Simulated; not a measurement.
Relaxations of different proposals for one formula. SbF4, drawn as [F][Sb]([F])([F])[F]. Multiplicity 2 throughout.

Atoms are numbered as in this geometry, which each start damages in one way:

```xyz
5

Sb     0.1325    -0.3556     0.3212
F      1.8824     0.1035    -0.5998
F      0.1567     1.2946     1.5256
F     -0.7143     0.7352    -0.9745
F     -1.4573    -1.7777    -0.2724
```
Charge 0, spin multiplicity 2.

A. all coordinates scaled by 1.25
B. all coordinates scaled by 0.88
C. positions of Sb1 and F3 exchanged
D. positions of Sb1 and F5 exchanged
E. bond Sb1-F3 stretched by 1.4 A

Question: Which candidates end with the intended bonds (PBE0/def2-TZVP with def2 ECPs, unrestricted as run)?

Answer: A, B, E. The others end as: C → complex of F3Sb + F (closest contact F···F 2.1 Å), [F].[F][Sb]([F])[F]; D → complex of F3Sb + F (closest contact F···F 2.1 Å), [F].[F][Sb]([F])[F].

```csv
,first stationary point,ΔE (kcal/mol)
A,minimum,0.0
B,minimum,1.5
C,minimum of the loosely bound pieces,36.5
D,minimum of the loosely bound pieces,36.5
E,minimum,0.0
```

ΔE is the electronic energy of the final structure above the lowest one found. Bonds are judged by distance (1.2 times the sum of covalent radii, 1.32 for bridging hydrogen, 1.5 where pieces are held stiffly; atoms across a flat four-ring of two O, N, S or halogen bridges, and doubly bridged s-block atoms, are not joined). An optimiser finds the nearest stationary point, so a lower structure may exist.
Spin–orbit coupling is left out, which matters for heavy atoms.
C, D: Which piece holds the spin is not read from the run.
C, D: Distances between the pieces and their soft modes are only loosely converged.
